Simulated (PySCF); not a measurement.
In(F)3(OH2) (F₃H₂InO), SMILES O.[In]([F])([F])[F] (of its parts, which are bonded in the computed structure), neutral, multiplicity 1. Atoms are numbered in the order given.

```xyz
7

In     0.2033     0.1110     0.0000
F     -0.5837     0.8002     1.6652
F      1.9280    -0.7947     0.0000
F     -0.5837     0.8002    -1.6652
O     -1.5798    -1.3287     0.0000
H     -2.0845    -1.0307    -0.7778
H     -2.0845    -1.0307     0.7778
```
Charge 0, spin multiplicity 1.

Geometry: B3LYP-D3(BJ)/def2-SVP. A frequency run showed that this geometry is not a minimum. The structure was generated by enumeration; whether it is a known compound was not checked. The def2 effective core potentials stand for the cores of In; spin–orbit coupling is left out.

Level of theory: CAM-B3LYP/def2-TZVP (PySCF).

ESP charges are fitted to the potential on shells at 1.4 to 2.0 van der Waals radii. Atomic charges (e):

```csv
atom,ESP fit,Mulliken
In1,1.38,1.29
F2,-0.53,-0.50
F3,-0.48,-0.47
F4,-0.53,-0.50
O5,-0.66,-0.58
H6,0.41,0.38
H7,0.41,0.38
```
